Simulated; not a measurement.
Reactions of C$_{2}$H$_{2}$Cl$_{3}$F$_{3}$GeO (`FC(F)(F)C[O][Ge]([Cl])([Cl])[Cl]`).

Gas-phase electronic energies from the program, PBE0-D4/def2-TZVP geometries. CCSD(T)/CBS is the MP2 limit (def2-TZVPP, def2-QZVPP) plus CCSD(T) − MP2 in def2-TZVPP, frozen cores. This one scheme is used for every species, atoms too. For atomizations the MP2-based limit and the directly extrapolated one differ by several kJ/mol either way, and by 10 to 25 for some Ge, Se and Sn compounds, so smaller differences from it don't rank the levels. Functionals use def2-TZVPP. Open shells (•) are unrestricted, without spin–orbit coupling. Spin–orbit coupling would lower the free atoms: a little for C, Cl, F, O; clearly for Ge. def2 core potentials past Kr. Bonds to Br, Ge, Sn are less sure, by a few kJ/mol each and by 10 to 20 or more in all where they break to atoms, as the def2 sets lack core-valence functions. Scalar relativity is left out up to krypton. Each species was taken in one conformer, which may not be the lowest.

| reaction | ωB97M-V (kJ/mol) | CCSD/CBS(def2) (kJ/mol) | MP2/CBS(def2) (kJ/mol) |
| --- | --- | --- | --- |
| `FC(F)(F)C[O][Ge]([Cl])([Cl])[Cl]` + NH₃ → `[NH2][Ge]([Cl])([Cl])[Cl]` + `OCC(F)(F)F` | 8 | 8 | 10 |
| `FC(F)(F)C[O][Ge]([Cl])([Cl])[Cl]` + HCl → `[Cl][Ge]([Cl])([Cl])[Cl]` + `OCC(F)(F)F` | -37 | -32 | -34 |
| `FC(F)(F)C[O][Ge]([Cl])([Cl])[Cl]` + H₂S → `[SH][Ge]([Cl])([Cl])[Cl]` + `OCC(F)(F)F` | -19 | -17 | -21 |
| `FC(F)(F)C[O][Ge]([Cl])([Cl])[Cl]` → 2 C• + 3 Cl• + 3 F• + Ge• + 2 H• + O• | 4513 | 4390 | 4713 |
| `FC(F)(F)C[O][Ge]([Cl])([Cl])[Cl]` + H–F → `[F][Ge]([Cl])([Cl])[Cl]` + `OCC(F)(F)F` | -30 | -22 | -15 |
| `FC(F)(F)C[O][Ge]([Cl])([Cl])[Cl]` + H₂ → `C[O][Ge]([Cl])([Cl])[Cl]` + `FC(F)F` | -39 | -46 | -42 |
| `FC(F)(F)C[O][Ge]([Cl])([Cl])[Cl]` + HBr → `FC(F)(F)Br` + `C[O][Ge]([Cl])([Cl])[Cl]` | 54 | 60 | 53 |
| `FC(F)(F)C[O][Ge]([Cl])([Cl])[Cl]` + `CNC(C)C` → `CC(C)[NH][Ge]([Cl])([Cl])[Cl]` + `COCC(F)(F)F` | 14 | 15 | 14 |
| `FC(F)(F)C[O][Ge]([Cl])([Cl])[Cl]` + `CC(C)C` → `CC(C)[CH2][Ge]([Cl])([Cl])[Cl]` + `OCC(F)(F)F` | 16 | 17 | 11 |
| `FC(F)(F)C[O][Ge]([Cl])([Cl])[Cl]` + `C[O][SnH]([CH3])[OH]` → `C[O][SnH]([CH3])[O]CC(F)(F)F` + `[OH][Ge]([Cl])([Cl])[Cl]` | -20 | -18 | -18 |

Q: Give the CCSD(T)/CBS values in the same order. (Estimate.)

A: Computed: 10, -31, -17, 4499, -19, -42, 57, 14, 15, -18 kJ/mol.

Largest T1 diagnostic: 0.013, for `C[O][SnH]([CH3])[OH]`.

Wall-clock times of runs on species here (2 to 19 atoms): PBE0-D4/def2-TZVPP single point (23 runs), 0.05 to 47 s each on 2 to 6 threads, plus one NVIDIA H100 GPU for 5 of the runs; wB97M-V/def2-TZVPP single point (23 runs), 0.15 to 21 s each on 2 to 6 threads, plus one NVIDIA H100 GPU for 5 of the runs; PBE0-D4/def2-TZVP relaxation (23 runs), 0.15 s to 2.2 min each on 2 to 6 threads, plus one NVIDIA H100 GPU for 5 of the runs; PBE0-D4/def2-TZVP vibrational analysis (20 runs), 0.15 s to 6.7 min each on 2 to 5 threads, plus one NVIDIA H100 GPU for 2 of the runs. They ran on various AMD EPYC, Arm Neoverse and Intel Xeon processors (where recorded). Some hosts and some GPUs were shared, and the program was a development build.
